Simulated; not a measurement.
Values are calculated unless marked as measured or tabulated.
Hg IV, configuration [Xe] 4f14 5d9. Level of theory: scalar-relativistic Kohn-Sham, exchange-only B88, spin-unpolarised, spherical densities, point nucleus (a radial shooting solver on a logarithmic mesh with Libxc functionals).

Unscreened Slater integrals over Kohn-Sham orbitals (eV). Empty in this configuration: 6s.

integral,value
"F0(5d,5d)",17.666
"F2(5d,5d)",9.2136
"F4(5d,5d)",6.1259
"F0(5d,5p)",19.975
"F2(5d,5p)",9.9689
"G1(5d,5p)",12.048
"G3(5d,5p)",7.4753
"F0(5d,4f)",22.826
"F2(5d,4f)",5.3862
"F4(5d,4f)",2.5097
"G1(5d,4f)",1.6860
"G3(5d,4f)",1.6266
"G5(5d,4f)",1.3127
"F0(5d,5s)",20.796
"G2(5d,5s)",7.9325
"F0(5d,6s)",12.765
"G2(5d,6s)",2.9923
"F0(5p,5p)",23.682
"F2(5p,5p)",12.770
"F0(5p,4f)",29.212
"F2(5p,4f)",9.0430
"G2(5p,4f)",3.3245
"G4(5p,4f)",2.8480
"F0(5p,5s)",25.208
"G1(5p,5s)",16.799
"F0(5p,6s)",13.405
"G1(5p,6s)",1.0909
"F0(4f,4f)",51.544
"F2(4f,4f)",25.720
"F4(4f,4f)",16.405
"F6(4f,4f)",11.882
"F0(4f,5s)",32.692
"G3(4f,5s)",4.3610
"F0(4f,6s)",14.303
"G3(4f,6s)",0.43317
"F0(5s,5s)",27.176
"F0(5s,6s)",13.624
"G0(5s,6s)",0.61510
"F0(6s,6s)",10.930

Derived for the open shells (J is the average intra-shell exchange parameter used in DFT+U). 5d: Racah B = F2/49 - 5 F4/441 = 0.1186 eV, C = 35 F4/441 = 0.4862 eV, C/B = 4.10, F4/F2 = 0.665, J = (F2 + F4)/14 = 1.096 eV.

The run behind this took 0.22 s (wall time) on one thread of Arm Neoverse N1. The host was shared, so the time is rough.
